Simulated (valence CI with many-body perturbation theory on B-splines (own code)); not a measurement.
**E1 transitions of Rn LXXX**

Calculated by relativistic CI+MBPT: five valence electrons over a frozen Dirac-Fock core [He], a basis of 9 s, 9 p, 8 d, 6 f, 3 g, 1 h functions for each j, with the one-electron correlation potential Σ1 (screened to all orders), the two-electron term Σ2, the three-electron term Σ3, Breit, model QED; selected single and double excitations, second order for the rest (own B-spline code, finite nucleus).

The last digits are not significant, and no measured levels were compared; by estimate large intervals hold to a few tenths of a per cent, small ones and those within an open d or f shell to about a per cent. Among the levels kept, up to 1200 cm⁻¹ of a level comes from second order outside the variational space, and about a tenth of that is noise between levels of different J, which matters for small intervals.

Lines 201 to 250 of 257 in falling wavelength, among levels below 16464 eV, chosen from the strongest by gf and those to the six lowest levels. Wavelengths and rates use the calculated energies. Electric multipoles are in the length gauge, E1 and E2 with the static RPA response of the core. Weak lines are less certain than strong ones. Lines between different terms over intervals too small for the method are left out, as are lines whose strength nearly cancels. The highest levels of a list are the least certain.

Levels are named by their leading jj configuration (3d3/2^4 stands for four electrons in 3d with j = 3/2), which in mixed levels can hold well under half, so a name can repeat and another be missing. Letters in brackets count levels of one name in rising energy.

```
λ vac (Å)                               Upper                       Lower   A (s⁻¹)  S (a.u.) with core polarisation  S without
   0.9426  (2s^2 2p1/2 2p3/2 3d5/2) J=3/2 [b]  (2s^2 2p1/2 2p3/2^2) J=1/2  2.62e+15                         4.33e-03   4.33e-03
   0.9422      (2s^2 2p1/2 2p3/2 3d5/2) J=1/2  (2s^2 2p1/2 2p3/2^2) J=1/2  2.82e+15                         2.33e-03   2.33e-03
   0.9420  (2s^2 2p1/2 2p3/2 3d5/2) J=7/2 [a]  (2s^2 2p1/2 2p3/2^2) J=5/2  4.54e+13                         1.50e-04   1.50e-04
   0.9419      (2s 2p1/2^2 2p3/2 3d5/2) J=5/2  (2s 2p1/2^2 2p3/2^2) J=5/2  2.07e+15                         5.13e-03   5.13e-03
   0.9415      (2s 2p1/2^2 2p3/2 3d5/2) J=7/2  (2s 2p1/2^2 2p3/2^2) J=5/2  3.74e+15                         1.23e-02   1.23e-02
   0.9410          (2s^2 2p1/2^2 3d5/2) J=5/2  (2s^2 2p1/2^2 2p3/2) J=3/2  2.75e+15                         6.78e-03   6.78e-03
   0.9406      (2s 2p1/2^2 2p3/2 3d5/2) J=3/2  (2s 2p1/2^2 2p3/2^2) J=5/2  3.47e+14                         5.71e-04   5.71e-04
   0.9405  (2s 2p1/2^2 2p3/2 3p3/2) J=3/2 [a]  (2s^2 2p1/2 2p3/2^2) J=1/2  5.60e+13                         9.20e-05   9.20e-05
   0.9404  (2s^2 2p1/2 2p3/2 3d5/2) J=3/2 [a]  (2s^2 2p1/2 2p3/2^2) J=5/2  1.30e+14                         2.14e-04   2.14e-04
   0.9402  (2s^2 2p1/2 2p3/2 3d5/2) J=5/2 [a]  (2s^2 2p1/2 2p3/2^2) J=5/2  8.79e+14                         2.16e-03   2.17e-03
   0.9390  (2s^2 2p1/2 2p3/2 3d5/2) J=5/2 [b]  (2s^2 2p1/2 2p3/2^2) J=5/2  1.29e+15                         3.17e-03   3.17e-03
   0.9388  (2s^2 2p1/2 2p3/2 3d5/2) J=3/2 [a]  (2s^2 2p1/2 2p3/2^2) J=3/2  1.81e+15                         2.96e-03   2.97e-03
   0.9386  (2s^2 2p1/2 2p3/2 3d5/2) J=5/2 [a]  (2s^2 2p1/2 2p3/2^2) J=3/2  1.70e+15                         4.16e-03   4.16e-03
   0.9385  (2s 2p1/2^2 2p3/2 3p3/2) J=1/2 [a]  (2s^2 2p1/2 2p3/2^2) J=1/2  9.81e+11                         8.00e-07   8.01e-07
   0.9384  (2s^2 2p1/2 2p3/2 3d5/2) J=7/2 [b]  (2s^2 2p1/2 2p3/2^2) J=5/2  4.35e+15                         1.42e-02   1.42e-02
   0.9377  (2s^2 2p1/2 2p3/2 3d5/2) J=3/2 [b]  (2s^2 2p1/2 2p3/2^2) J=5/2  3.01e+14                         4.89e-04   4.90e-04
   0.9375  (2s^2 2p1/2 2p3/2 3d5/2) J=5/2 [b]  (2s^2 2p1/2 2p3/2^2) J=3/2  2.64e+15                         6.43e-03   6.43e-03
   0.9364      (2s 2p1/2^2 2p3/2 3p3/2) J=7/2  (2s^2 2p1/2 2p3/2^2) J=5/2  1.04e+14                         3.36e-04   3.36e-04
   0.9361  (2s^2 2p1/2 2p3/2 3d5/2) J=3/2 [b]  (2s^2 2p1/2 2p3/2^2) J=3/2  5.02e+12                         8.13e-06   8.13e-06
   0.9357      (2s^2 2p1/2 2p3/2 3d5/2) J=1/2  (2s^2 2p1/2 2p3/2^2) J=3/2  2.56e+14                         2.07e-04   2.07e-04
   0.9356  (2s 2p1/2^2 2p3/2 3p3/2) J=3/2 [a]  (2s^2 2p1/2 2p3/2^2) J=5/2  1.43e+13                         2.31e-05   2.31e-05
   0.9340  (2s 2p1/2^2 2p3/2 3p3/2) J=5/2 [a]  (2s^2 2p1/2 2p3/2^2) J=5/2  1.85e+13                         4.47e-05   4.47e-05
   0.9340  (2s 2p1/2^2 2p3/2 3p3/2) J=3/2 [a]  (2s^2 2p1/2 2p3/2^2) J=3/2  2.71e+13                         4.36e-05   4.36e-05
   0.9325  (2s 2p1/2^2 2p3/2 3p3/2) J=5/2 [a]  (2s^2 2p1/2 2p3/2^2) J=3/2  6.67e+13                         1.60e-04   1.60e-04
   0.9321  (2s 2p1/2^2 2p3/2 3p3/2) J=1/2 [a]  (2s^2 2p1/2 2p3/2^2) J=3/2  1.55e+11                         1.24e-07   1.24e-07
   0.9315  (2s 2p1/2^2 2p3/2 3p3/2) J=3/2 [b]  (2s^2 2p1/2 2p3/2^2) J=1/2  2.74e+12                         4.37e-06   4.37e-06
   0.9311  (2s 2p1/2^2 2p3/2 3p3/2) J=1/2 [b]  (2s^2 2p1/2 2p3/2^2) J=1/2  2.51e+13                         2.00e-05   2.00e-05
   0.9283  (2s 2p1/2^2 2p3/2 3p3/2) J=5/2 [b]  (2s^2 2p1/2 2p3/2^2) J=5/2  4.16e+12                         9.86e-06   9.87e-06
   0.9267  (2s 2p1/2^2 2p3/2 3p3/2) J=5/2 [b]  (2s^2 2p1/2 2p3/2^2) J=3/2  1.65e+13                         3.89e-05   3.90e-05
   0.9267  (2s 2p1/2^2 2p3/2 3p3/2) J=3/2 [b]  (2s^2 2p1/2 2p3/2^2) J=5/2  1.66e+12                         2.61e-06   2.61e-06
   0.9252  (2s 2p1/2^2 2p3/2 3p3/2) J=3/2 [b]  (2s^2 2p1/2 2p3/2^2) J=3/2  6.23e+12                         9.73e-06   9.74e-06
   0.9248  (2s 2p1/2^2 2p3/2 3p3/2) J=1/2 [b]  (2s^2 2p1/2 2p3/2^2) J=3/2  3.02e+12                         2.36e-06   2.36e-06
   0.8421     (2s^2 2p1/2 2p3/2 3s) J=3/2 [a]  (2s^2 2p1/2^2 2p3/2) J=3/2  4.86e+13                         5.73e-05   5.71e-05
   0.8414         (2s^2 2p1/2 2p3/2 3s) J=1/2  (2s^2 2p1/2^2 2p3/2) J=3/2  9.10e+13                         5.35e-05   5.34e-05
   0.8411         (2s^2 2p1/2 2p3/2 3s) J=5/2  (2s^2 2p1/2^2 2p3/2) J=3/2  9.13e+13                         1.61e-04   1.60e-04
   0.8405     (2s^2 2p1/2 2p3/2 3s) J=3/2 [b]  (2s^2 2p1/2^2 2p3/2) J=3/2  5.42e+13                         6.35e-05   6.34e-05
   0.8123      (2s 2p1/2^2 2p3/2 3p1/2) J=5/2  (2s^2 2p1/2^2 2p3/2) J=3/2  9.86e+14                         1.57e-03   1.56e-03
   0.8123  (2s 2p1/2^2 2p3/2 3p1/2) J=3/2 [a]  (2s^2 2p1/2^2 2p3/2) J=3/2  3.82e+14                         4.04e-04   4.04e-04
   0.8066      (2s 2p1/2^2 2p3/2 3p1/2) J=1/2  (2s^2 2p1/2^2 2p3/2) J=3/2  9.93e+14                         5.14e-04   5.14e-04
   0.8066  (2s 2p1/2^2 2p3/2 3p1/2) J=3/2 [b]  (2s^2 2p1/2^2 2p3/2) J=3/2  6.31e+14                         6.53e-04   6.53e-04
   0.7836  (2s^2 2p1/2 2p3/2 3d3/2) J=3/2 [a]  (2s^2 2p1/2^2 2p3/2) J=3/2  5.08e+14                         4.83e-04   4.83e-04
   0.7836  (2s^2 2p1/2 2p3/2 3d3/2) J=5/2 [a]  (2s^2 2p1/2^2 2p3/2) J=3/2  1.00e+14                         1.43e-04   1.43e-04
   0.7832  (2s^2 2p1/2 2p3/2 3d3/2) J=1/2 [a]  (2s^2 2p1/2^2 2p3/2) J=3/2  1.18e+14                         5.58e-05   5.58e-05
   0.7819  (2s^2 2p1/2 2p3/2 3d3/2) J=5/2 [b]  (2s^2 2p1/2^2 2p3/2) J=3/2  3.54e+15                         5.01e-03   5.01e-03
   0.7816  (2s^2 2p1/2 2p3/2 3d3/2) J=3/2 [b]  (2s^2 2p1/2^2 2p3/2) J=3/2  3.16e+15                         2.98e-03   2.98e-03
   0.7810  (2s^2 2p1/2 2p3/2 3d3/2) J=1/2 [b]  (2s^2 2p1/2^2 2p3/2) J=3/2  3.59e+15                         1.69e-03   1.69e-03
   0.7730  (2s^2 2p1/2 2p3/2 3d5/2) J=3/2 [a]  (2s^2 2p1/2^2 2p3/2) J=3/2  1.63e+12                         1.48e-06   1.49e-06
   0.7729  (2s^2 2p1/2 2p3/2 3d5/2) J=5/2 [a]  (2s^2 2p1/2^2 2p3/2) J=3/2  7.50e+12                         1.03e-05   1.03e-05
   0.7721  (2s^2 2p1/2 2p3/2 3d5/2) J=5/2 [b]  (2s^2 2p1/2^2 2p3/2) J=3/2  1.59e+13                         2.16e-05   2.16e-05
   0.7711  (2s^2 2p1/2 2p3/2 3d5/2) J=3/2 [b]  (2s^2 2p1/2^2 2p3/2) J=3/2  1.15e+13                         1.05e-05   1.04e-05
```

Time and hardware: the calculation behind this took 2.5 min of wall time on one thread of Arm Neoverse V2. The host was shared, so the time is rough.
